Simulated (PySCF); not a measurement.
Species: C6H4FN2P.
SMILES with atom numbers: `[CH3:1][c:2]1[n:3][cH:4][c:5]([F:6])[c:7]([C:8]#[N:9])[p:10]1`

Definitions: NICS(0) = −σiso at the ring centroid; NICS(1) = −σiso and NICS(1)zz = −σzz at ±1 Å along the ring normal z. Level: GIAO PBE0/pcSseg-1 (PySCF, non-relativistic, gas phase) on the GFN2-xTB geometry, one conformer.

Ring bond lengths (Å), with Mayer bond orders in brackets: C2–N3 1.311 (1.43), N3–C4 1.318 (1.49), C4–C5 1.386 (1.37), C5–C7 1.392 (1.31), C7–P10 1.754 (1.22), P10–C2 1.766 (1.24).

Task: Give the NICS values of each ring in ppm.

Result: 
| ring | type | NICS(0) | NICS(1), two faces | NICS(1)zz, two faces | rms pucker (Å) | centre to ring atoms, mean (Å) |
| --- | --- | --- | --- | --- | --- | --- |
| C2–N3–C4–C5–C7–P10 | 6-membered ring with N and P; formal bonds all aromatic | -7.5 | -10.1 / -10.1 | -22.9 / -22.8 | 0.00 | 1.48 |

Task: What can be read from them?

Result: 
- C2–N3–C4–C5–C7–P10: mean NICS(1)zz -22.9 ppm, shielded.

Task: And the bond-length index? HOMA = 1 − mean of α(R − Ropt)² over the ring bonds, with Krygowski's 1993 parameters (CC: Ropt 1.388 Å, α 257.7 Å⁻²; CN: Ropt 1.334 Å, α 93.52 Å⁻²; CP: Ropt 1.698 Å, α 118.91 Å⁻²).

Result: 
- C2–N3–C4–C5–C7–P10: HOMA 0.83; the largest term is that of P10–C2, α(R − Ropt)² = 0.54.

Task: At the first NICS(1) probe listed for ring C2–N3–C4–C5–C7–P10, 1 Å off the ring, what do the in-plane components average?

Result: The isotropic value is a third of the trace: (3 × -10.1 − (-22.9))/2 = -3.7 ppm.

Task: List the ring angles and the Hirshfeld charges of the ring atoms.

Result: 
- C2–N3–C4–C5–C7–P10: C2 127.1° (+0.025 e), N3 123.5° (-0.132 e), C4 124.5° (+0.015 e), C5 123.5° (+0.099 e), C7 122.7° (-0.057 e), P10 98.6° (+0.143 e); sum 720.0° against 720° for a flat convex ring.

Time and hardware: the PBE0/pcSseg-1 NMR shielding run behind this (14 atoms in its input) took 35 s on one thread of Arm Neoverse V1, with a peak memory of 0.85 GiB. The host was shared with other jobs, which can slow a run.
